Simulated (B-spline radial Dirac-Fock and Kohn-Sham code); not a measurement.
Mt⁷⁰⁺: scattering cross sections and density moments

System: meitnerium as Mt⁷⁰⁺, [Kr] 4d3 (predicted ground configuration).

The computed values come from an atomic code on a B-spline grid: configuration-average Dirac-Fock orbitals.

| Item | Value |
| --- | --- |
| Sum of ⟨r⟩ | 4.987 bohr |
| Sum of ⟨r²⟩ | 0.9914 bohr² |
| Sum of ⟨1/r⟩ | 934.85 per bohr |
| Langevin diamagnetic susceptibility | -0.785 × 10⁻⁶ cm³/mol |
| Lamb shielding (α²/3)Σ⟨1/r⟩ | 16590 ppm |

Coherent scattering is the Thomson cross section weighted by f₀², without anomalous dispersion; incoherent scattering is Klein-Nishina weighted by S. The Lamb formula is the non-relativistic shielding expression. Electron correlation is left out. A dash stands where the photon energy is too low for the impulse approximation behind that column.

```csv
hν (keV),coherent (b),incoherent (b),incoherent per electron (b)
1,1011,–,–
5,981.9,–,–
8.0478,937.6,–,–
10,901.5,–,–
17.4793,736.8,–,–
20,680.6,–,–
30,493.0,5.720,0.147
50,285.0,8.623,0.221
```
